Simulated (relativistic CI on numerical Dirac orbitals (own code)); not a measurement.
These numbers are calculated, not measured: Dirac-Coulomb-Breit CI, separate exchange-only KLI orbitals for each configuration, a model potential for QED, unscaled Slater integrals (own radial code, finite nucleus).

The strongest absorption lines from the ground level of an ion, among the configurations computed and to levels below about 6120 eV (vacuum wavelength in Å, gf): 2.7133 (0.0003), 3.5039 (0.00016), 6.2167 (1.5), 6.4965 (0.11).

Problem. Which ion is it?
A. Fm84+
B. Fm86+
C. Rn72+
D. Bh93+

Solution. B. Fm86+ has 14 electrons and the ground level 3s2 3p2 3P_0; the strongest line goes to 3s2 3p 3d 3D°_1. The pattern of lines fixes the number of electrons, and along that sequence the line energies rise steadily with the charge (about as its square where n changes within one kind of shell, about linearly where n is kept but much faster in heavy ions where fine structure, which grows about as Z⁴, sets the gap, and irregularly where shells cross), which fixes Z. Configurations outside the model, such as inner-shell arrays, can give stronger lines. At this charge energies of transitions that change n are usually good to better than 1 %, and those within a shell (Δn = 0) to a few per cent.

LS names give the leading component of a level, which can be under half, so a name can repeat, a term be missing and a line seem to break the LS rules.

Timing: the run behind this needed 1.2 s of wall time on one thread (processor not recorded).
